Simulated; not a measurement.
All-electron atom: Pm3+ in [Xe] 4f4.

Calculated with a radial shooting solver on a logarithmic mesh with Libxc functionals: scalar-relativistic Kohn-Sham, PBEsol, spin-polarised, spherical densities, finite nucleus; open shells are filled with parallel spins first (spin-orbit coupling, left out, can overturn this in heavy ions); Fermi nuclear charge, rms radius 4.962 fm.

Energy parts (hartree):
total: -10015.0187
kinetic: 10680.2264
electron-nucleus: -24290.1129
Hartree: 3819.0456
exchange-correlation: -224.1778

Orbitals (lengths in bohr, moments of r in powers of bohr; <r^-3> diverges for s and p1/2; r(max) is where P^2 peaks):
| orbital | occ. | eigenvalue (hartree) | <1/r> | r(max) | <r^-3> |
|---|---|---|---|---|---|
| 1s down | 1 | -1654.761 | 67.39 | 0.01480 | - |
| 1s up | 1 | -1654.761 | 67.39 | 0.01480 | - |
| 2s up | 1 | -270.0103 | 15.59 | 0.08383 | - |
| 2s down | 1 | -270.0093 | 15.59 | 0.08383 | - |
| 2p up | 3 | -241.2986 | 14.66 | 0.06763 | 9571 |
| 2p down | 3 | -241.2980 | 14.66 | 0.06763 | 9571 |
| 3s up | 1 | -59.80260 | 5.690 | 0.2388 | - |
| 3s down | 1 | -59.75413 | 5.693 | 0.2387 | - |
| 3p up | 3 | -50.78550 | 5.371 | 0.2339 | 1962 |
| 3p down | 3 | -50.73734 | 5.374 | 0.2338 | 1965 |
| 3d up | 5 | -38.40623 | 5.098 | 0.1918 | 267.2 |
| 3d down | 5 | -38.36888 | 5.101 | 0.1918 | 267.6 |
| 4s up | 1 | -12.84344 | 2.391 | 0.5518 | - |
| 4s down | 1 | -12.72212 | 2.391 | 0.5516 | - |
| 4p up | 3 | -9.87852 | 2.203 | 0.5758 | 432.7 |
| 4p down | 3 | -9.75720 | 2.203 | 0.5755 | 432.5 |
| 4d up | 5 | -5.68777 | 1.933 | 0.6017 | 48.93 |
| 4d down | 5 | -5.56687 | 1.932 | 0.6013 | 48.87 |
| 5s up | 1 | -2.57564 | 0.9480 | 1.270 | - |
| 5s down | 1 | -2.50784 | 0.9358 | 1.279 | - |
| 5p up | 3 | -1.82490 | 0.8156 | 1.426 | 65.33 |
| 5p down | 3 | -1.77367 | 0.8022 | 1.441 | 62.46 |
| 4f up | 4 | -1.20800 | 1.398 | 0.6263 | 6.214 |
| 4f down | 0 | -1.10007 | 1.375 | 0.6278 | 6.044 |
| 5d up | 0 | -0.90210 | 0.5797 | 1.870 | 4.447 |
| 5d down | 0 | -0.87719 | 0.5663 | 1.903 | 4.155 |
| 6s up | 0 | -0.79399 | 0.3995 | 2.993 | - |
| 6s down | 0 | -0.78141 | 0.3954 | 3.028 | - |

The highest occupied level is 4f up at -32.871 eV. The electron density at the nucleus is 5.131e+05 e/bohr^3 (large components only). Spin moment in Bohr magnetons: 4. For comparison, the ionisation energy in NIST's Atomic Spectra Database is 41.2 eV (semi-empirical). In exact Kohn-Sham theory the highest level is minus the ionisation energy, but local and semilocal functionals leave it too shallow, through self-interaction and a potential that decays too fast; potentials with the right tail come closer. Summed over all electrons, <r^2> = 36.72 bohr^2, which gives a Langevin (diamagnetic) susceptibility term of -29.1 x 10^-6 cm^3/mol. The spin density at the nucleus is 0.485 e/bohr^3 (1s 0.010, 2s -0.426, 3s -7.279, 4s 0.200, 5s 7.980).

Time and hardware: the run behind this took 0.25 s of wall time on one thread (processor not recorded).
